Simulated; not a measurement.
Worked example: the step energy

An elementary step of CH₇FSSi, singlet (CH₆SSi ([CH3][SiH2][SH]) + HF → CH₅FSi ([CH3][SiH2][F]) + H₂S; Si–S, H–F broken or loosened, Si–F, S–H formed or tightened). “Start” and “end” are the PBE0-D4/def2-TZVP structures reached by relaxing down either side of its saddle point, with the molecules still in contact.

Basis: def2-TZVPP and def2-QZVPP; cores frozen in the correlated methods.

Energies in eV:

| quantity | end | start |
| --- | --- | --- |
| Hartree–Fock, triple zeta (X = 3) | -22531.21338 | -22530.27427 |
| Hartree–Fock, quadruple zeta (X = 4) | -22531.96816 | -22531.00901 |
| MP2 correlation, X = 3 | -20.46540 | -20.77116 |
| MP2 correlation, X = 4 | -22.15640 | -22.49226 |
| CCSD(T) correlation, X = 3 | -22.68810 | -22.94230 |

(1) Work out the step energy at the basis limit: extrapolate Hartree–Fock as E(X) = E∞ + A exp(−7.88 √X) and the MP2 correlation as E(X) = E∞ + B X^−2.97 (the exponents that Neese and Valeev fitted for def2-TZVPP and QZVPP), then add CCSD(T) − MP2 in triple zeta.

No T1 diagnostic of these runs exceeds 0.013.

Results:

(1) Each step is linear, so take the differences first (end − start): Hartree–Fock -0.93911 (X = 3) and -0.95915 (X = 4); MP2 correlation 0.30576 and 0.33586; CCSD(T) correlation 0.25420.
Two points give E∞ = E(4) + w [E(4) − E(3)], with w = 1/(exp(7.88 (2 − √3)) − 1) = 0.1377 for Hartree–Fock and w = 1/((4/3)^2.97 − 1) = 0.7407 for the correlation.
Hartree–Fock: -0.95915 + 0.1377 × (-0.02004) = -0.9619 eV.
MP2 correlation: 0.33586 + 0.7407 × 0.03010 = 0.3582 eV.
CCSD(T) − MP2: 0.25420 − 0.30576 = -0.0516 eV.
Sum: -0.9619 + 0.3582 + (-0.0516) = -0.6553 eV, or -15.11 kcal/mol. Plain CCSD(T) in triple zeta gives -0.6849 eV, so the larger basis shifts the result by 0.0296 eV.

Labels in which every atom is bracketed show which atoms are joined, not bond orders.

For scale, one of the runs: CCSD(T)/def2-TZVPP, 244 basis functions, launched by `dft run in.yaml --threads 4 --pin off --events-out ev --progress --plain --max-ram 9574MiB`. The run took 2.3 min on 4 CPU threads of an Intel Xeon (shared host), with 4.7 GiB of host memory at its peak.
